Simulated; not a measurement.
Reactions of C2H7AlFN (`[CH3][Al]([NH2])[CH2]F`).

Calculated with an electronic-structure code (gas phase, PBE0-D4/def2-TZVP geometries, no zero-point term in ΔE). CCSD(T)/CBS is the MP2 limit (def2-TZVPP, def2-QZVPP) plus CCSD(T) − MP2 in def2-TZVPP, frozen cores. This one scheme is used for every species, atoms too. For atomizations the MP2-based limit and the directly extrapolated one differ by several kJ/mol either way, and by 10 to 25 for some Ge, Se and Sn compounds, so smaller differences from it don't rank the levels. Functionals use def2-TZVPP. No spin–orbit coupling; open shells (•) take unrestricted orbitals. Spin–orbit coupling would lower the free atoms: a little for Al, C, F. One conformer a species, not always the lowest.

| reaction | CCSD(T)/CBS(def2) (kJ/mol) |
| --- | --- |
| `[CH3][Al]([NH2])[CH2]F` + `F[SiH3]` → `[CH3][Al]([NH2])[SiH2]F` + fluoromethane | -17 |
| `[CH3][Al]([NH2])[CH2]F` → `[CH3][Al][NH2]`• + `[CH2]F`• | 335 |
| `[CH3][Al]([NH2])[CH2]F` → Al• + 2 C• + F• + 7 H• + N• | ? |
| `[CH3][Al]([NH2])[CH2]F` + CH₄ → `[CH3][Al]([CH3])[CH2]F` + NH₃ | 103 |
| `[CH3][Al]([NH2])[CH2]F` + CH₃OH → `C[O][Al]([CH3])[NH2]` + fluoromethane | -156 |

Question: Fill in the missing values. (Best estimate.)

Answer: Computed: `[CH3][Al]([NH2])[CH2]F` → Al• + 2 C• + F• + 7 H• + N•: +4314.1 kJ/mol.

Largest T1 diagnostic: 0.018, for Al•.

Wall times of runs on species here (4 to 13 atoms): PBE0-D4/def2-TZVPP single point (11 runs), 0.25 to 3.1 s each; MP2/def2-QZVPP single point (5 runs), 7.5 to 32 s each. They ran on 2 to 4 threads of various AMD EPYC and Arm Neoverse processors (where recorded). Some hosts were shared with other jobs. The program was a development build.
